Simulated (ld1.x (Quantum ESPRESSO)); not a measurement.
The numbers below are computed, except where a source is named.
Hardness and transferability of assorted potentials

Generated with ld1.x 7.5 (TM, RRKJ, ultrasoft, PAW), atompaw 4.2 or ONCVPSP 4.0.1. The cutoff is in Ry: for ld1.x and atompaw files where the sum of valence levels is converged to 10 mRy in a Bessel basis, for ONCV files where the hardest occupied wave has 1 mHa per electron of residual kinetic energy. The error is the largest all-electron minus pseudo excitation energy over each file’s own four to seven test configurations (ionisations up to +4, promotions, holes and added fractions of an electron), all of which were solved. The labels leave out finer settings (local radius, basis sizes, second energies), which also bear on the numbers. Spin-polarised tests are not counted. The rows are a selection from randomly drawn settings: files with unsolved tests, undetermined cutoffs or missed reference levels are left out.

A true bound ghost makes a file unfit for plane-wave use even where its test errors are small: the radial tests pick states by their node count and pass the ghost by.

```csv
element,potential,cutoff (Ry),largest error (meV),bound ghosts
Mg,"RRKJ, LDA (PZ), scalar-relativistic, rc 1.95/0.90 (sp), local p, core correction yes, reference 2p6 3s1 3p0",200,-655,s
Ga,"ultrasoft, LDA (PZ), scalar-relativistic, rc 1.80/2.20/1.25 (spd), local smoothed, core correction no, reference 3d10 4s1.5 4p1.5",90,+151,none
Sr,"RRKJ, BLYP, scalar-relativistic, rc 2.60/3.85/3.50 (spd), local s, core correction yes, reference 4d0 5s2 5p0",10,-37,none
Ag,"ultrasoft, PBE, scalar-relativistic, rc 2.55/3.75/1.95 (spd), local smoothed, core correction no, reference 4d10 5s1 5p0",30,-31,none
Sm,"RRKJ, PBE, scalar-relativistic, rc 1.60/2.70/3.20 (spd), local s, core correction no, reference 5s2 5p6 5d1 6s0 6p0",50,+345,none
Os,"TM, PBE, scalar-relativistic, rc 2.10/2.50/1.80 (spd), local s, core correction yes, reference 5d5 6s0 6p0",35,-178,none
Lr,"ultrasoft, PBE, scalar-relativistic, rc 3.50/4.25/2.55/0.90 (spdf), local smoothed, core correction no, reference 5f14 6d0.5 7s1.5 7p1",260,+295,none
```

(1) Fill in the row for Ta: RRKJ, PBEsol, scalar-relativistic, rc 3.05/3.85/1.75 (spd), local p, core correction no, reference 5d3 6s2 6p0.

## Answers

(1) cutoff 25 Ry, largest error -127 meV, bound ghosts: none.

Run times: 8 timed runs behind this took 1.8 to 6 s of wall time each (median 2.1 s), on one thread (processor not recorded).
